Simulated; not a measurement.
Consider the redistribution: `[F][GeH]([F])[Cl]` + `FC([SiH3])(Cl)Br` → `[F][GeH]([Cl])[Br]` + `FC(F)([SiH3])Cl`.

Computed with an electronic-structure code on PBE0-D4/def2-TZVP structures; ΔE is electronic, products minus reactants. CBS: MP2 limit from def2 TZ/QZ plus the TZ coupled-cluster correction, frozen cores. Functionals use def2-TZVPP. B3LYP here is the variant with VWN-RPA as its local correlation; programs differ in this. For Br, Ge outer-core shells are correlated without core-valence functions, which leaves a few kJ/mol of doubt a bond. Scalar relativity is left out up to krypton.

`[F][GeH]([F])[Cl]`:

Cartesian coordinates in Å:
```
F 0.926 0.407 -1.368
Ge -0.100 0.050 -0.042
F -0.552 -1.589 -0.251
Cl 1.052 0.184 1.720
H -1.326 0.949 -0.059
```

`FC([SiH3])(Cl)Br`:

Cartesian coordinates in Å:
```
F 0.200 1.798 0.669
C 0.281 0.822 -0.262
Si -0.292 -0.874 0.420
Cl 1.958 0.722 -0.817
Br -0.884 1.323 -1.749
H -0.174 -1.849 -0.685
H 0.604 -1.219 1.550
H -1.693 -0.722 0.874
```

`[F][GeH]([Cl])[Br]`:

```xyz
5

F     0.132    0.795   -1.534
Ge   -0.111    0.095    0.019
Cl   -0.771   -1.892   -0.317
Br    1.905    0.086    1.064
H    -1.155    0.916    0.768
```

`FC(F)([SiH3])Cl`:

Cartesian coordinates in Å:
```
F 0.884 -1.145 1.257
C 0.338 0.022 0.863
F 1.275 0.971 1.051
Si -0.263 -0.045 -0.966
Cl -1.036 0.380 1.942
H -1.278 -1.118 -1.051
H -0.835 1.281 -1.285
H 0.916 -0.346 -1.813
```

(1) Is it downhill or uphill in electronic energy at CCSD(T)/CBS, and by how much? (Best estimate.)

(2) What do these levels give: PBE-D4, ωB97X-V, ωB97M-V, B2PLYP, PBE, PBE0, B3LYP, SCS-MP2/def2-TZVPP, HF/def2-QZVPP, MP2/def2-QZVPP, SCS-MP2/def2-QZVPP, MP2/CBS(def2)? (Estimate.)

Largest T1 diagnostic among the species: 0.012.

## Answers

(1) Computed: Downhill: ΔE = -15.7 kJ/mol.

(2) The calculation gave: PBE-D4 -24.8, ωB97X-V -26.4, ωB97M-V -26.2, B2PLYP -20.5, PBE -27.0, PBE0 -31.7, B3LYP -27.9, SCS-MP2/def2-TZVPP -10.5, HF/def2-QZVPP -37.7, MP2/def2-QZVPP -7.2, SCS-MP2/def2-QZVPP -8.6, MP2/CBS(def2) -7.5 kJ/mol.

The D4 term adds +3.8 kJ/mol with B3LYP and +1.8 kJ/mol with PBE0; it sums over pairs of atoms, weighted by their polarisabilities, and B3LYP, whose exchange is more repulsive, gets the larger term. From PBE to PBE0 (25 % exact exchange), in def2-TZVPP and without D4, ΔE moves by −4.7 kJ/mol. In def2-TZVPP, CCSD(T) changes the Hartree–Fock value by +23.3 kJ/mol (the triples alone add +3.3 kJ/mol) and MP2 changes it by +31.4 kJ/mol.

Wall times of runs on species here (5 to 8 atoms): PBE-D4/def2-TZVPP single point (4 runs), 1.6 to 3 s each; B97M-V/def2-TZVPP single point (2 runs), 5 to 7 s each; wB97X-V/def2-TZVPP single point (4 runs), 5.5 to 10 s each; MP2/def2-QZVPP single point (4 runs), 11 to 30 s each; PBE0-D4/def2-TZVP relaxation (4 runs), 17 to 34 s each; CCSD(T)/def2-TZVPP single point (4 runs), 27 s to 3.8 min each. They ran on 2 to 4 threads of Arm Neoverse V1 or Arm Neoverse V2 (where recorded). Some hosts were shared with other jobs. The program was a development build.
